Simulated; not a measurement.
Harmonic frequencies (cm⁻¹) at PBE0-D4/def2-TZVP from the program: 71, 132, 189, 218, 418, 480, 540, 590, 625, 654, 667, 1090, 1123, 1139, 1389, 1457, 1484, 1513, 1978, 1991, 3009, 3068, 3100, 3596.

Each molecule was computed in one conformer, which needn't be the lowest.

(1) Which molecule is it?
A. `C[S][SnH2][Cl]`
B. `C[O][SnH]([F])[Cl]`
C. `C[NH][SnH2][F]`
D. `[CH3][SnH]([NH2])[F]`

Answers

(1) C.

Wall times of runs on species here: PBE0-D4/def2-TZVP vibrational analysis (4 runs), 94 s to 5.9 min each. They ran on 2 to 4 threads of AMD EPYC 7B13 or Arm Neoverse V1 (where recorded). Some shared hosts; development build.
